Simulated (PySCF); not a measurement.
Isomers of C5H5NO2Si, mass 139.009 u with the commonest isotopes. Computed with CAM-B3LYP/def2-SVPD in PySCF (dipole) on a GFN2-xTB geometry, gas phase. One conformer each, none proved a minimum here; rigid rotors.

Question: Order these by rotational constant B, largest first.
A. `C1=CC2=C(C=N1)O[SiH2]O2`
B. `[CH:1]#[C:2][c:3]1[n:4][cH:5][c:6]([O:7][SiH3:8])[o:9]1` with C5–C6–O7–Si8 180°
C. `[CH:1]#[C:2]/[CH:3]=[C:4](\[C:5]#[N:6])[O:7][SiH2:8][OH:9]` with C3–C4–O7–Si8 -177°, C4–O7–Si8–O9 -176°, O7–Si8–O9–H -40°
D. `[N:1]#[C:2][C@H:3]1[CH2:4][C:5](=[O:6])[SiH2:7][C:8]1=[O:9]` with C2–C3–C4–C5 79°, C3–C4–C5–O6 -158°, C4–C5–Si7–C8 -4°, C5–Si7–C8–O9 164°
E. `[N:1]#[C:2]/[CH:3]=[CH:4]\[C:5](=[O:6])[SiH2:7][CH:8]=[O:9]` with C3–C4–C5–O6 -38°, C4–C5–Si7–C8 64°, C5–Si7–C8–O9 -60°
F. `[CH:1]#[C:2][Si@H:3]([OH:4])[c:5]1[cH:6][cH:7][n:8][o:9]1` with C2–Si3–O4–H -75°, C2–Si3–C5–C6 -67°
G. `[CH:1]#[C:2][C@@H:3]([C:4]#[N:5])[C:6](=[O:7])[O:8][SiH3:9]` with C2–C3–C6–O7 112°, C3–C6–O8–Si9 -179°

Answer: D (1344 MHz), A (1203 MHz), G (966.0 MHz), F (946.2 MHz), B (837.3 MHz), E (731.5 MHz), C (704.9 MHz).

Question: Order these by out-of-plane moment Σ m c² = (Ia + Ib − Ic)/2, largest first.
A. `[N:1]#[C:2]/[CH:3]=[CH:4]\[C:5](=[O:6])[SiH2:7][CH:8]=[O:9]` with C3–C4–C5–O6 -38°, C4–C5–Si7–C8 64°, C5–Si7–C8–O9 -60°
B. `[CH:1]#[C:2]/[CH:3]=[C:4](\[C:5]#[N:6])[O:7][SiH2:8][OH:9]` with C3–C4–O7–Si8 -177°, C4–O7–Si8–O9 -176°, O7–Si8–O9–H -40°
C. `[CH:1]#[C:2][C@@H:3]([C:4]#[N:5])[C:6](=[O:7])[O:8][SiH3:9]` with C2–C3–C6–O7 112°, C3–C6–O8–Si9 -179°
D. `[CH:1]#[C:2][c:3]1[n:4][cH:5][c:6]([O:7][SiH3:8])[o:9]1` with C5–C6–O7–Si8 180°
E. `[CH:1]#[C:2][Si@H:3]([OH:4])[c:5]1[cH:6][cH:7][n:8][o:9]1` with C2–Si3–O4–H -75°, C2–Si3–C5–C6 -67°
F. `[N:1]#[C:2]/[CH:3]=[CH:4]/[C:5](=[O:6])[SiH2:7][CH:8]=[O:9]` with C3–C4–C5–O6 -20°, C4–C5–Si7–C8 58°, C5–Si7–C8–O9 -59°
G. `[N:1]#[C:2][C@H:3]1[CH2:4][C:5](=[O:6])[SiH2:7][C:8]1=[O:9]` with C2–C3–C4–C5 79°, C3–C4–C5–O6 -158°, C4–C5–Si7–C8 -4°, C5–Si7–C8–O9 164°

Answer: C (94.86 u·Å²), G (74.27 u·Å²), E (42.65 u·Å²), A (32.17 u·Å²), F (26.37 u·Å²), B (3.44 u·Å²), D (2.90 u·Å²).

Question: Order these by rotational constant A, smallest first.
A. `[CH:1]#[C:2][C@@H:3]([C:4]#[N:5])[C:6](=[O:7])[O:8][SiH3:9]` with C2–C3–C6–O7 112°, C3–C6–O8–Si9 -179°
B. `[N:1]#[C:2]/[CH:3]=[CH:4]/[C:5](=[O:6])[SiH2:7][CH:8]=[O:9]` with C3–C4–C5–O6 -20°, C4–C5–Si7–C8 58°, C5–Si7–C8–O9 -59°
C. `[CH:1]#[C:2][c:3]1[n:4][cH:5][c:6]([O:7][SiH3:8])[o:9]1` with C5–C6–O7–Si8 180°
D. `[N:1]#[C:2]/[CH:3]=[CH:4]\[C:5](=[O:6])[SiH2:7][CH:8]=[O:9]` with C3–C4–C5–O6 -38°, C4–C5–Si7–C8 64°, C5–Si7–C8–O9 -60°
E. `[N:1]#[C:2][C@H:3]1[CH2:4][C:5](=[O:6])[SiH2:7][C:8]1=[O:9]` with C2–C3–C4–C5 79°, C3–C4–C5–O6 -158°, C4–C5–Si7–C8 -4°, C5–Si7–C8–O9 164°
F. `C1=CC2=C(C=N1)O[SiH2]O2`
G. `[CH:1]#[C:2][Si@H:3]([OH:4])[c:5]1[cH:6][cH:7][n:8][o:9]1` with C2–Si3–O4–H -75°, C2–Si3–C5–C6 -67°
H. `[CH:1]#[C:2]/[CH:3]=[C:4](\[C:5]#[N:6])[O:7][SiH2:8][OH:9]` with C3–C4–O7–Si8 -177°, C4–O7–Si8–O9 -176°, O7–Si8–O9–H -40°

Answer: E (1777 MHz), A (1934 MHz), B (2186 MHz), G (2496 MHz), D (3085 MHz), C (3200 MHz), H (3427 MHz), F (3790 MHz).

```tsv
SMILES	point group	Ia (u·Å²)	Ib (u·Å²)	Ic (u·Å²)	κ	μa (D)	μb (D)	μc (D)
N#C/C=C\C(=O)[SiH2]C=O	C1	163.84	690.90	790.40	-0.92	4.20	1.23	1.58
C#C[Si@H](O)c1ccno1	C1	202.51	534.12	651.33	-0.80	0.94	2.47	0.68
C#C/C=C(\C#N)O[SiH2]O	–	147.47	716.99	857.58	-0.92	0.37	3.11	0.86
C#Cc1ncc(O[SiH3])o1	Cs	157.92	603.60	755.73	-0.87	1.93	1.93	0.00
C#C[C@@H](C#N)C(=O)O[SiH3]	C1	261.25	523.18	594.70	-0.79	1.18	2.72	0.65
N#C/C=C/C(=O)[SiH2]C=O	C1	231.16	696.04	874.48	-0.82	4.46	1.58	0.85
N#Cc1ccc(O[SiH3])o1	Cs	166.60	596.14	756.93	-0.85	4.02	2.26	0.02
N#C[C@H]1CC(=O)[SiH2]C1=O	C1	284.40	375.95	511.81	-0.10	1.23	1.64	2.55
c1cc2c(cn1)O[SiH2]O2	Cs	133.35	420.13	547.15	-0.81	3.00	1.12	0.00
```

Cost: 9 timed runs behind this (TDDFT CAM-B3LYP/def2-SVPD; inputs of 14 atoms) needed 37 s to 3.6 min of wall time each (median 59 s), on one thread of various Arm Neoverse and Intel Xeon processors. The hosts were shared with other jobs, which can slow a run.
